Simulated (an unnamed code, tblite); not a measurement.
Species of one formula, C2H6B4 (singlet), each relaxed with PBE0-D4/def2-SVP in the unnamed code.

The xTB rows come from tblite. LC-ωPBE has ω = 0.4 bohr⁻¹. Correlated methods freeze 6 core orbitals.

Other spin states weren't relaxed.

A: closo-1,6-C2B4 (C2H6B4)

| atom | x (Å) | y (Å) | z (Å) |
| --- | --- | --- | --- |
| B1 | -0.695 | -0.373 | 0.915 |
| B2 | 0.891 | -0.721 | 0.382 |
| B3 | -0.891 | 0.721 | -0.382 |
| B4 | 0.694 | 0.374 | -0.915 |
| C5 | 0.383 | 0.801 | 0.618 |
| C6 | -0.383 | -0.801 | -0.617 |
| H7 | 0.768 | 1.607 | 1.239 |
| H8 | -1.380 | -0.742 | 1.818 |
| H9 | 1.770 | -1.432 | 0.759 |
| H10 | -0.768 | -1.607 | -1.239 |
| H11 | -1.770 | 1.432 | -0.759 |
| H12 | 1.380 | 0.742 | -1.818 |

B: closo-1,2-C2B4 (C₂H₆B₄)

```xyz
12

B     0.222   -0.740   -0.941
B     0.403   -0.875    0.776
B     1.164    0.415   -0.059
B    -0.210    0.736    0.946
C    -0.304    0.764   -0.667
C    -0.983   -0.387    0.078
H    -0.762    1.488   -1.338
H     0.250   -1.399   -1.935
H    -2.033   -0.668    0.057
H     0.627   -1.774    1.531
H     2.226    0.938   -0.224
H    -0.599    1.501    1.775
```

Estimate their order by electronic energy at CCSD(T)/def2-TZVP, counted from the lowest.

A (0.0) < B (34.6), in kJ/mol.

Do the other levels pick the same lowest one?

Not GFN1-xTB. Energies above each level's lowest (kJ/mol):

```csv
level,A,B
GFN1-xTB,6.6,0.0
GFN2-xTB,0.0,21.2
HF/def2-TZVP,0.0,27.9
LDA (SPW92)/def2-TZVP,0.0,39.6
PBE-D4/def2-SVP,0.0,37.8
PBE-D4/def2-TZVP,0.0,37.0
revPBE-D4/def2-TZVP,0.0,35.8
r2SCAN-D4/def2-TZVP,0.0,37.4
PBE0-D4/def2-SVP,0.0,36.3
PBE0-D4/def2-TZVP,0.0,35.5
LC-ωPBE/def2-TZVP,0.0,32.7
RPA@PBE/def2-TZVP,0.0,33.0
MP2/def2-TZVP,0.0,39.0
CCSD/def2-TZVP,0.0,33.5
CCSD(T)/def2-TZVP,0.0,34.6
```
Point groups (tolerance 0.1 Å): A D4h, B not assigned.

Cost (inputs of 12 atoms), wall time on Arm Neoverse V2: revPBE-D4/def2-TZVP single point in the unnamed code (2 runs), 1.7 s each on 4 threads; PBE-D4/def2-TZVP single point in the unnamed code (2 runs), 2.1 s each on 4 threads; CCSD(T)/def2-TZVP single point in the unnamed code (2 runs), 56 s each on 4 threads. Each time covers all that its run computed. The hosts were shared with other jobs. The unnamed code was a development build.
